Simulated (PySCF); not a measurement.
**Steps of a relaxation of ThO2(H2O)5**

ThO2(H2O)5 (singlet; a saddle point, relaxed within its symmetry). PySCF 2.14.0, RKS BP86, Th Stuttgart RSC 1997 with ECP60, O def2-SVP, H def2-SVP; non-relativistic Hamiltonian with scalar-relativistic core potentials where named; density fitting; no spin-orbit coupling. Origin of the start: template. Columns: position (Å) and force (eV/Å). Energies are counted from the last step; some of the 9 steps are shown. Forces carry noise of the integration grid, about 0.01 to 0.03 eV/Å.

Run from Python with OMP_NUM_THREADS=4. Where DIIS fails, smearing, a level shift and second-order steps follow.
It took 2.7 min on 4 threads of Arm Neoverse V1, with other jobs on the host, from the converged density of the start.

```xyz
18
step 0  E = 1.439 eV
Th    0.0000    0.0000    0.0000     0.00    0.00    0.00
O     0.0000    0.0000    1.8396     0.00    0.00    5.94
O     0.0000    0.0000   -1.8396     0.00    0.00   -5.94
O     2.4860    0.0000    0.0000     1.28    0.00    0.00
H     3.0760    0.0000    0.7700     0.03    0.00    0.30
H     3.0760    0.0000   -0.7700     0.03    0.00   -0.30
O     0.7682    2.3643    0.0000     0.40    1.23    0.00
H     0.9505    2.9254    0.7700     0.01    0.03    0.30
H     0.9505    2.9254   -0.7700     0.01    0.03   -0.30
O    -2.0112    1.4612    0.0000    -1.04    0.76    0.00
H    -2.4885    1.8080    0.7700    -0.03    0.02    0.30
H    -2.4885    1.8080   -0.7700    -0.03    0.02   -0.30
O    -2.0112   -1.4612    0.0000    -1.04   -0.76    0.00
H    -2.4885   -1.8080    0.7700    -0.03   -0.02    0.30
H    -2.4885   -1.8080   -0.7700    -0.03   -0.02   -0.30
O     0.7682   -2.3643    0.0000     0.40   -1.23    0.00
H     0.9506   -2.9254    0.7700     0.01   -0.03    0.30
H     0.9506   -2.9254   -0.7700     0.01   -0.03   -0.30
```

```xyz
18
step 3  E = 0.081 eV
Th    0.0000    0.0000    0.0000     0.00    0.00    0.00
O     0.0000    0.0000    2.0211     0.00    0.00   -0.37
O     0.0000    0.0000   -2.0211     0.00    0.00    0.37
O     2.5974    0.0000    0.0000     0.10    0.00    0.00
H     3.1569    0.0000    0.7951     0.11    0.00   -0.01
H     3.1569    0.0000   -0.7951     0.11    0.00    0.01
O     0.8026    2.4702    0.0000     0.03    0.11    0.00
H     0.9755    3.0024    0.7951     0.03    0.11   -0.01
H     0.9755    3.0024   -0.7951     0.03    0.11    0.01
O    -2.1013    1.5267    0.0000    -0.09    0.06    0.00
H    -2.5540    1.8556    0.7951    -0.09    0.06   -0.01
H    -2.5540    1.8556   -0.7951    -0.09    0.06    0.01
O    -2.1013   -1.5267    0.0000    -0.09   -0.06    0.00
H    -2.5540   -1.8556    0.7951    -0.09   -0.06   -0.01
H    -2.5540   -1.8556   -0.7951    -0.09   -0.06    0.01
O     0.8026   -2.4702    0.0000     0.03   -0.11    0.00
H     0.9756   -3.0024    0.7951     0.03   -0.11   -0.01
H     0.9756   -3.0024   -0.7951     0.03   -0.11    0.01
```

```xyz
18
step 5  E = 0.006 eV
Th    0.0000    0.0000    0.0000     0.00    0.00    0.00
O     0.0000    0.0000    2.0070     0.00    0.00   -0.25
O     0.0000    0.0000   -2.0070     0.00    0.00    0.25
O     2.6665    0.0000    0.0000    -0.06    0.00    0.00
H     3.2341    0.0000    0.7905     0.04    0.00   -0.02
H     3.2341    0.0000   -0.7905     0.04    0.00    0.02
O     0.8240    2.5360    0.0000    -0.02   -0.04    0.00
H     0.9994    3.0758    0.7905     0.01    0.04   -0.02
H     0.9994    3.0758   -0.7905     0.01    0.04    0.02
O    -2.1573    1.5673    0.0000     0.04   -0.03    0.00
H    -2.6164    1.9009    0.7905    -0.03    0.02   -0.02
H    -2.6164    1.9009   -0.7905    -0.03    0.02    0.02
O    -2.1572   -1.5674    0.0000     0.04    0.03    0.00
H    -2.6164   -1.9010    0.7905    -0.03   -0.02   -0.02
H    -2.6164   -1.9010   -0.7905    -0.03   -0.02    0.02
O     0.8240   -2.5360    0.0000    -0.02    0.04    0.00
H     0.9994   -3.0758    0.7905     0.01   -0.04   -0.02
H     0.9994   -3.0758   -0.7905     0.01   -0.04    0.02
```

Task: Where does the relaxation end?

Result: It converges at step 8 in D5h:
```xyz
18
step 8  E = 0
Th    0.0000    0.0000    0.0000
O     0.0000    0.0000    1.9955
O     0.0000    0.0000   -1.9955
O     2.6797    0.0000    0.0000
H     3.2526    0.0000    0.7873
H     3.2526    0.0000   -0.7873
O     0.8280    2.5485    0.0000
H     1.0051    3.0934    0.7873
H     1.0051    3.0934   -0.7873
O    -2.1679    1.5750    0.0000
H    -2.6314    1.9118    0.7873
H    -2.6314    1.9118   -0.7873
O    -2.1679   -1.5751    0.0000
H    -2.6313   -1.9118    0.7873
H    -2.6313   -1.9118   -0.7873
O     0.8281   -2.5485    0.0000
H     1.0051   -3.0934    0.7873
H     1.0051   -3.0934   -0.7873
```

Task: How did the contacts change?

Result: 
```
      contact  start (Å)  end (Å)
   Th1–O2 (O)      1.840    1.995
   Th1–O3 (O)      1.840    1.995
 Th1–O4 (H2O)      2.486    2.680
 Th1–O7 (H2O)      2.486    2.680
Th1–O10 (H2O)      2.486    2.680
Th1–O13 (H2O)      2.486    2.680
Th1–O16 (H2O)      2.486    2.680
```
